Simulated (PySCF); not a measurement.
Al(H)(Cl)2(MeCN) (C2H4AlCl2N), SMILES CC#N.[Cl][AlH][Cl] (of its parts, which are bonded in the computed structure), neutral, multiplicity 1.

Geometry: B3LYP-D3(BJ)/def2-SVP. The structure was generated by enumeration; whether it is a known compound was not checked.

Two levels are set side by side: TDA-PBE/def2-SVPD (PySCF) and TDA-M06-2X/def2-SVPD (PySCF). Vertical, same geometry. The lowest singlet is HOMO→LUMO+1 100 % with PBE and HOMO→LUMO+1 91 % with the other functional; states are paired by order. Differences are taken from unrounded values.

```csv
quantity,TDA-PBE
lowest singlet excitation (eV),4.27
lowest triplet excitation (TDA) (eV),4.19
```

Question: These are the TDA-PBE values. What does TDA-M06-2X give? (An estimate is asked for; the answer gives what the named calculation found.)

Answer: 
```json
[
 {"quantity": "lowest singlet excitation (eV)", "TDA-M06-2X": "6.57", "TDA-PBE minus TDA-M06-2X": "-2.31"},
 {"quantity": "lowest triplet excitation (TDA) (eV)", "TDA-M06-2X": "6.31", "TDA-PBE minus TDA-M06-2X": "-2.12"}
]
```

A lower first singlet is the usual sign of a functional without exact exchange. Differences between two approximate levels are no errors against the true value.

Rough cost on one machine, each run with all the roots and properties that it gave: TDA-M06-2X against TDA-PBE about 10 times.
